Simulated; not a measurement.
At3+, configuration [Xe] 4f14 5d10 6s1.75 6p2 7p0.25 (fractional occupations, a model configuration).

Calculated with a radial shooting solver on a logarithmic mesh with Libxc functionals: Dirac Kohn-Sham, PBEsol, spin-unpolarised, spherical densities, finite nucleus; open shells fill j = l - 1/2 first; Fermi nuclear charge, rms radius 5.5391 fm.

Energy parts (hartree):
total: -22911.3500
kinetic: 27008.9132
electron-nucleus: -58175.1288
Hartree: 8663.4514
exchange-correlation: -408.5858

Orbitals (lengths in bohr, moments of r in powers of bohr):
orbital	occ.	eigenvalue (hartree)	<r^2>	small-component weight
1s1/2	2	-3515.828	0.0003256	1.06e-01
2s1/2	2	-637.7856	0.004858	2.46e-02
2p1/2	2	-613.7718	0.003396	2.47e-02
2p3/2	4	-518.2849	0.004572	2.15e-02
3s1/2	2	-156.4450	0.03144	8.34e-03
3p1/2	2	-145.4820	0.02845	8.29e-03
3p3/2	4	-123.9590	0.03471	7.35e-03
3d3/2	4	-105.9665	0.02633	7.24e-03
3d5/2	6	-101.4384	0.02802	7.00e-03
4s1/2	2	-37.69544	0.1491	2.92e-03
4p1/2	2	-32.87148	0.1503	2.83e-03
4p3/2	4	-27.49267	0.1804	2.46e-03
4d3/2	4	-19.63751	0.1848	2.26e-03
4d5/2	6	-18.63417	0.1949	2.17e-03
4f5/2	6	-8.39424	0.2044	1.81e-03
4f7/2	8	-8.15547	0.2101	1.78e-03
5s1/2	2	-7.95606	0.6972	8.38e-04
5p1/2	2	-6.22774	0.7829	7.49e-04
5p3/2	4	-5.12733	0.9516	6.32e-04
5d3/2	4	-2.66034	1.372	4.46e-04
5d5/2	6	-2.51443	1.461	4.21e-04
6s1/2	1.75	-1.75668	3.797	1.73e-04
6p1/2	2	-1.32207	4.906	1.34e-04
6p3/2	0	-1.16426	5.949	1.12e-04
6d3/2	0	-0.66133	11.56	6.05e-05
6d5/2	0	-0.64589	12.13	5.83e-05
7s1/2	0	-0.65704	17.62	4.59e-05
7p1/2	0.25	-0.53459	23.13	3.65e-05
7p3/2	0	-0.49653	26.55	3.28e-05

The highest occupied level is 7p1/2 at -14.547 eV. The configuration is held as typed, so some empty levels lie below it. The density falls to 0.001 e/bohr^3 at r = 3.79 bohr.

Cost: the calculation behind this took 0.19 s on one thread (processor not recorded).
